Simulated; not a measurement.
Species: Es12+. Configuration: [Hg] 5f5 6p2.

All-electron calculation, Dirac Kohn-Sham, PBE, spin-unpolarised, spherical densities, finite nucleus; open shells fill j = l - 1/2 first; Fermi nuclear charge, rms radius 5.85 fm (estimated from 0.836 A^(1/3) + 0.57 fm). Program: a radial shooting solver on a logarithmic mesh with Libxc functionals.

Energy parts (hartree):
| part | energy |
|---|---|
| total | -33930.6951 |
| kinetic | 43379.1079 |
| electron-nucleus | -88603.5172 |
| Hartree | 11835.3588 |
| exchange-correlation | -541.6445 |

Orbitals (lengths in bohr, moments of r in powers of bohr; r(90%) holds 90 % of the orbital's charge):
| orbital | occ. | eigenvalue (hartree) | r(90%) | <r^2> | small-component weight |
|---|---|---|---|---|---|
| 1s1/2 | 2 | -5100.795 | 0.0228 | 0.0002116 | 1.51e-01 |
| 2s1/2 | 2 | -986.5725 | 0.0801 | 0.003076 | 3.62e-02 |
| 2p1/2 | 2 | -955.4430 | 0.0689 | 0.002077 | 3.65e-02 |
| 2p3/2 | 4 | -751.5313 | 0.0838 | 0.003233 | 2.98e-02 |
| 3s1/2 | 2 | -260.5771 | 0.195 | 0.01996 | 1.26e-02 |
| 3p1/2 | 2 | -246.0282 | 0.187 | 0.01776 | 1.26e-02 |
| 3p3/2 | 4 | -198.1453 | 0.214 | 0.02379 | 1.06e-02 |
| 3d3/2 | 4 | -175.1656 | 0.191 | 0.01768 | 1.05e-02 |
| 3d5/2 | 6 | -165.8941 | 0.198 | 0.01926 | 1.00e-02 |
| 4s1/2 | 2 | -74.82943 | 0.407 | 0.09109 | 4.70e-03 |
| 4p1/2 | 2 | -68.05762 | 0.407 | 0.08988 | 4.61e-03 |
| 4p3/2 | 4 | -55.10240 | 0.460 | 0.1157 | 3.85e-03 |
| 4d3/2 | 4 | -44.37945 | 0.463 | 0.1128 | 3.63e-03 |
| 4d5/2 | 6 | -42.06454 | 0.478 | 0.1207 | 3.46e-03 |
| 4f5/2 | 6 | -27.94662 | 0.472 | 0.1096 | 3.12e-03 |
| 4f7/2 | 8 | -27.30666 | 0.479 | 0.1132 | 3.04e-03 |
| 5s1/2 | 2 | -22.97681 | 0.811 | 0.3705 | 1.64e-03 |
| 5p1/2 | 2 | -20.17691 | 0.840 | 0.3937 | 1.54e-03 |
| 5p3/2 | 4 | -16.78841 | 0.947 | 0.5014 | 1.27e-03 |
| 5d3/2 | 4 | -12.63215 | 1.04 | 0.5906 | 1.07e-03 |
| 5d5/2 | 6 | -12.10889 | 1.07 | 0.6297 | 1.01e-03 |
| 6s1/2 | 2 | -8.87134 | 1.59 | 1.444 | 5.27e-04 |
| 6p1/2 | 2 | -7.85770 | 1.69 | 1.624 | 4.75e-04 |
| 5f5/2 | 5 | -7.35447 | 1.34 | 0.9270 | 6.88e-04 |
| 5f7/2 | 0 | -7.25553 | 1.36 | 0.9538 | 6.70e-04 |
| 6p3/2 | 0 | -6.98971 | 1.87 | 2.005 | 4.01e-04 |

The highest occupied level is 5f5/2 at -200.13 eV. The density falls to 0.001 e/bohr^3 at r = 2.39 bohr. For comparison, the ionisation energy in NIST's Atomic Spectra Database is 231 eV (theoretical). In exact Kohn-Sham theory the highest level is minus the ionisation energy, but local and semilocal functionals leave it too shallow, through self-interaction and a potential that decays too fast; potentials with the right tail come closer.

Beside tabulated values, note that spin-unpolarised runs miss the spin-polarisation part of the exchange energy of open shells.

Time and hardware: the calculation behind this took 0.2 s (wall time) on one thread (processor not recorded).
